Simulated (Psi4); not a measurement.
CH$_{6}$O$_{2}$Se$_{2}$Si, singlet, at a GFN2-xTB geometry.

Here is a job for Psi4.
```
memory 2 GB

molecule mol {
0 1
  C     2.558972   -0.944711    0.335001
  O     1.522752   -0.435856    1.121968
  Si    0.049857    0.005015    0.630912
  O    -0.818125    0.290743    1.954947
  Se   -0.056803    2.025116   -0.415364
  Se   -0.761581   -1.734986   -0.645684
  H     2.195527   -1.756635   -0.302881
  H     3.326710   -1.328671    1.005400
  H     2.982296   -0.158625   -0.294139
  H    -0.697911   -0.240795    2.738430
  H     0.393887    1.555534   -1.702597
  H    -2.064312   -1.176272   -0.826659
}

set basis sto-3g
set reference rks

energy('pbe')
print_variables()
```

Question: Estimate the dipole moment that PBE/STO-3G in Psi4 1.11 returns for this input.

Answer: 1.56 D

Question: Estimate the number of basis functions that PBE/STO-3G returns for this input.

Answer: 66

Question: What is the computed total energy (PBE/STO-3G)?

Answer: -5224.3277 Eh

Question: What nuclear repulsion energy does PBE/STO-3G give?

Answer: 864.1213 Eh
